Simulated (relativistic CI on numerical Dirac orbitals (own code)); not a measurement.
# At73+: sensitivity of the levels to the model

Base calculation: Dirac-Coulomb-Breit CI, KLI orbitals optimised for each configuration, QED by a radiative potential, unscaled Slater integrals.

Configurations in the expansion (outside the closed core [Ne]): 3s2, 3s.3p, 3p2, 3s.3d, 3d2, 3p.3d, 3p.4s, 3d.4s, 3s.4s, 3s.4p, 3s.4d, 3s.4f, 3s.5s, 3s.5p, 3s.5d, 4s2. Levels of other configurations are missing.

Variants: (1) P86 correlation estimate; (2) one mean potential for all configurations; (3) non-relativistic limit. Shifts of the energy above 3s2 1S_0, in eV, for the lowest level and the first level of each name with at least 55 % of one term (blank where a level changes its place among those of its configuration and J or its character, or is not in the variant):

```tsv
Level	Base	Δ(1)	Δ(2)	Δ(3)
3s2 1S_0	0.00	0.00	0.00	0.00
3s.3p 3P°_0	175.86	+0.09	+0.23	-41.89
3s.3p 3P°_1	195.52	+0.09	+0.23	-61.54
3p2 3P_0	418.34	+0.17	+0.51	-110.38
3s.3p 3P°_2	895.79	+0.09	+0.23	-761.82
3s.3p 1P°_1	940.61	+0.09	+0.23	-751.59
3p2 3P_1	1120.65	+0.17	+0.48	-812.69
3s.3d 3D_1	1150.57	-0.02	0.00	-778.53
3s.3d 3D_2	1170.42	+0.02	+0.10	-798.38
3s.3d 3D_3	1308.19	-0.02	0.00	-936.15
3s.3d 1D_2	1328.59	-0.02	+0.01	-917.90
3p.3d 3F°_2	1339.21	+0.04	+0.33	-823.55
3p2 3P_2	1848.55	+0.17	+0.44	-1540.59
3p2 1S_0	1872.18	+0.17	+0.45	-1516.95
3p.3d 3P°_0	2088.17	+0.04	+0.28	-1547.97
3p.3d 3P°_1	2088.59	+0.04	+0.27	-1548.38
3p.3d 3F°_4	2219.74	+0.04	+0.24	-1704.09
3p.3d 3D°_3	2255.22	+0.04	+0.22	
3p.3d 1P°_1	2270.90	+0.04	+0.23	-1687.18
3d2 3F_2	2318.09	-0.17	+0.19	-1567.11
3d2 3P_0	2350.96	-0.17	+0.24	-1580.43
3d2 3F_3	2470.52	-0.17	+0.12	-1719.53
```

At this charge energies of transitions that change n are usually good to better than 1 %, and those within a shell (Δn = 0) to a few per cent.

Ionisation energy from the two ground configurations alone: base 9833.34 eV. The NIST ASD value (theoretical) is 9830 eV.

LS names give the leading component of a level, which can be under half, so a name can repeat, a term be missing and a line seem to break the LS rules.

Run times: 4 timed runs behind this needed 0.32 to 0.58 s of wall time each, on one thread (processor not recorded).
